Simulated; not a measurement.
All-electron atom: Th XXII in [Xe] 4f14 5d1 (the NIST ground configuration). All-electron calculation, scalar-relativistic Kohn-Sham, LB94 model potential, spin-polarised, spherical densities, finite nucleus; open shells are filled with parallel spins first (spin-orbit coupling, left out, can overturn this in heavy ions); Fermi nuclear charge, rms radius 5.7848 fm. Program: a radial shooting solver on a logarithmic mesh with Libxc functionals.

Unscreened Slater integrals over Kohn-Sham orbitals (hartree). They are taken over the spin-up orbitals.

integral,value
"F0(5d,5d)",1.1118
"F2(5d,5d)",0.59390
"F4(5d,5d)",0.41055
"F0(5d,5p)",1.1640
"F2(5d,5p)",0.61751
"G1(5d,5p)",0.77517
"G3(5d,5p)",0.49410
"F0(5d,5s)",1.2067
"G2(5d,5s)",0.56152
"F0(5d,4f)",1.3870
"F2(5d,4f)",0.41185
"F4(5d,4f)",0.20794
"G1(5d,4f)",0.12142
"G3(5d,4f)",0.12883
"G5(5d,4f)",0.10825
"F0(5p,5p)",1.2277
"F2(5p,5p)",0.66404
"F0(5p,5s)",1.2813
"G1(5p,5s)",0.85664
"F0(5p,4f)",1.5007
"F2(5p,4f)",0.48879
"G2(5p,4f)",0.15436
"G4(5p,4f)",0.14249
"F0(5s,5s)",1.3465
"F0(5s,4f)",1.6168
"G3(5s,4f)",0.19270
"F0(4f,4f)",2.5009
"F2(4f,4f)",1.2898
"F4(4f,4f)",0.83271
"F6(4f,4f)",0.60629

Derived for the open shells (J is the average intra-shell exchange parameter used in DFT+U). 5d: Racah B = F2/49 - 5 F4/441 = 0.007466 hartree, C = 35 F4/441 = 0.03258 hartree, C/B = 4.36, F4/F2 = 0.691, J = (F2 + F4)/14 = 0.07175 hartree.

Run time: the calculation behind this took 0.28 s of wall time on one thread (processor not recorded).
